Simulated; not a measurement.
Reactions of C₂H₈OSSi, SMILES `CO[SiH2]SC`.

Program: an electronic-structure code. Geometries: PBE0-D4/def2-TZVP. ΔE: electronic, gas phase. CCSD(T)/CBS is the MP2 limit (def2-TZVPP, def2-QZVPP) plus CCSD(T) − MP2 in def2-TZVPP, frozen cores. This one scheme is used for every species. Functionals use def2-TZVPP. def2 core potentials past Kr. For Ge, Se, Sn outer-core shells are correlated without core-valence functions, which leaves a few kJ/mol of doubt a bond. Scalar relativity is left out up to krypton. One conformer a species, not always the lowest.

```csv
reaction,CCSD/CBS(def2) (kJ/mol),B2PLYP (kJ/mol),PBE0-D4 (kJ/mol),CCSD(T)/CBS(def2) (kJ/mol)
`CO[SiH2]SC` + `O[SiH2][S][GeH3]` → `CO[SiH2][S][GeH3]` + `CS[SiH2]O`,2,2,2,2
`CO[SiH2]SC` + `[SiH3]S` → `CS[SiH2][SiH2]S` + CH₃OH,100,106,77,95
`CO[SiH2]SC` + `N[SiH2]F` → `CO[SiH2]N[SiH2]F` + CH₃SH,-3,-2,7,0
`CO[SiH2]SC` + CH₃OH → `CO[SiH2]OC` + CH₃SH,-45,-47,-32,-41
`CO[SiH2]SC` + `[SH][GeH3]` → `CO[SiH2][S][GeH3]` + CH₃SH,-3,0,-1,-3
`CO[SiH2]SC` + `[NH2][AlH2]` → `CS[SiH2][AlH][NH2]` + CH₃OH,101,105,82,98
`CO[SiH2]SC` + `C[SeH]` → `CO[SiH2][Se]C` + CH₃SH,0,2,1,0
`CO[SiH2]SC` + `C[O][SnH]([NH2])[F]` → `C[NH][SnH]([F])[O]C` + `CO[SiH2]S`,38,39,42,40
`CO[SiH2]SC` + `[NH2][Al]([OH])[F]` → `C[NH][Al]([OH])[F]` + `CS[SiH2]O`,-13,-13,-14,-13
`CO[SiH2]SC` + `N=CCO` → `COCC=N` + `CO[SiH2]S`,54,52,61,56
```

Largest T1 diagnostic: 0.014, for `C[O][SnH]([NH2])[F]`.

Wall-clock times of runs on species here: PBE0-D4/def2-TZVP vibrational analysis (15 runs), 7.5 s to 3.4 min each. They ran on 2 to 4 threads of various AMD EPYC, Arm Neoverse and Intel Xeon processors (where recorded), plus one NVIDIA H100 GPU for 2 of the runs. Some shared hosts and GPUs; development build.
